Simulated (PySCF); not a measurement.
Isomers of C8H13FO, one GFN2-xTB conformer each. Single-point energies are computed at PBE0/pcSseg-1 (PySCF, gas phase, no added dispersion term), electronic only.

| SMILES | GFN2-xTB relative energy (kJ/mol) |
| --- | --- |
| CC[C@@H](C)[C@H]1C=C(F)OC1 | 27.0 |
| CC[C@@H]1C[C@@H](C(=O)F)[C@H]1C | 0.0 |
| CCOCC1=C[C@@](C)(F)C1 | 139.7 |
| C/C(=C\C(C)(C)C)C(=O)F | 38.6 |
| CC/C(=C/C(C)=O)CCF | 68.8 |

Conformers: `[CH3:1][CH2:2][C@@H:3]([CH3:4])[C@H:5]1[CH:6]=[C:7]([F:8])[O:9][CH2:10]1` with C1–C2–C3–C4 71°, C2–C3–C5–C6 -46°; `[CH3:1][CH2:2][C@@H:3]1[CH2:4][C@@H:5]([C:6](=[O:7])[F:8])[C@H:9]1[CH3:10]` with C1–C2–C3–C4 -70°, C4–C5–C6–O7 7°, C2–C3–C4–C5 -131°, C3–C4–C5–C6 -103°, C4–C5–C9–C10 -132°, C2–C3–C9–C5 132°; `[CH3:1][CH2:2][O:3][CH2:4][C:5]1=[CH:6][C@@:7]([CH3:8])([F:9])[CH2:10]1` with C1–C2–O3–C4 -179°, C2–O3–C4–C5 68°, O3–C4–C5–C6 -126°; `[CH3:1]/[C:2](=[CH:3]\[C:4]([CH3:5])([CH3:6])[CH3:7])[C:8](=[O:9])[F:10]` with C1–C2–C8–O9 -3°; `[CH3:1][CH2:2]/[C:3](=[CH:4]/[C:5]([CH3:6])=[O:7])[CH2:8][CH2:9][F:10]` with C1–C2–C3–C4 -99°, C3–C4–C5–C6 -171°, C2–C3–C8–C9 96°, C3–C8–C9–F10 -65°.

Problem. What does PBE0/pcSseg-1 give for the same structures?

Solution. 
```json
{"SMILES": "C/C(=C\\C(C)(C)C)C(=O)F", "PBE0/pcSseg-1 E (Eh)": "-487.14140", "PBE0/pcSseg-1 (kJ/mol)": "0.0", "GFN2-xTB (kJ/mol)": "38.6", "point group": "C1"}
{"SMILES": "CC[C@@H]1C[C@@H](C(=O)F)[C@H]1C", "PBE0/pcSseg-1 E (Eh)": "-487.14117", "PBE0/pcSseg-1 (kJ/mol)": "0.6", "GFN2-xTB (kJ/mol)": "0.0", "point group": "C1"}
{"SMILES": "CC/C(=C/C(C)=O)CCF", "PBE0/pcSseg-1 E (Eh)": "-487.12207", "PBE0/pcSseg-1 (kJ/mol)": "50.7", "GFN2-xTB (kJ/mol)": "68.8", "point group": "C1"}
{"SMILES": "CC[C@@H](C)[C@H]1C=C(F)OC1", "PBE0/pcSseg-1 E (Eh)": "-487.10983", "PBE0/pcSseg-1 (kJ/mol)": "82.9", "GFN2-xTB (kJ/mol)": "27.0", "point group": "C1"}
{"SMILES": "CCOCC1=C[C@@](C)(F)C1", "PBE0/pcSseg-1 E (Eh)": "-487.07659", "PBE0/pcSseg-1 (kJ/mol)": "170.1", "GFN2-xTB (kJ/mol)": "139.7", "point group": "C1"}
```

GFN2-xTB puts CC[C@@H]1C[C@@H](C(=O)F)[C@H]1C lowest instead; measured from each level's own lowest isomer, the values differ by up to 55.9 kJ/mol (CC[C@@H](C)[C@H]1C=C(F)OC1: 27.0 against 82.9). As drawn, the lowest has a C=O bond and a quaternary carbon, which the highest lacks; the highest has a four-membered ring, which the lowest lacks. Neighbours about 10 kJ/mol apart or less (C/C(=C\C(C)(C)C)C(=O)F and CC[C@@H]1C[C@@H](C(=O)F)[C@H]1C) can change places with a better method, another conformer or zero-point energy.

Problem. Which frontier levels, dipoles and rotational constants go with these structures?

Solution. 
```tsv
SMILES	HOMO (eV, PBE0/pcSseg-1)	LUMO (eV)	dipole (D)	A, B, C (MHz)
C/C(=C\C(C)(C)C)C(=O)F	-7.89	-1.64	4.31	2265, 769.2, 659.7
CC[C@@H]1C[C@@H](C(=O)F)[C@H]1C	-8.63	-0.40	3.34	2615, 766.8, 678.2
CC/C(=C/C(C)=O)CCF	-7.15	-1.46	2.44	1514, 922.2, 651.6
CC[C@@H](C)[C@H]1C=C(F)OC1	-6.32	1.01	2.51	2160, 798.6, 764.8
CCOCC1=C[C@@](C)(F)C1	-7.50	-0.13	1.56	2782, 642.9, 582.3
```

Time and hardware: 5 timed runs behind this (PBE0/pcSseg-1 NMR shielding; inputs of 23 atoms) took 61 s to 3.3 min of wall time each (median 3.2 min), on one thread of Arm Neoverse V2 or Intel Xeon at 2.5 GHz (where recorded). Some hosts were shared with other jobs.
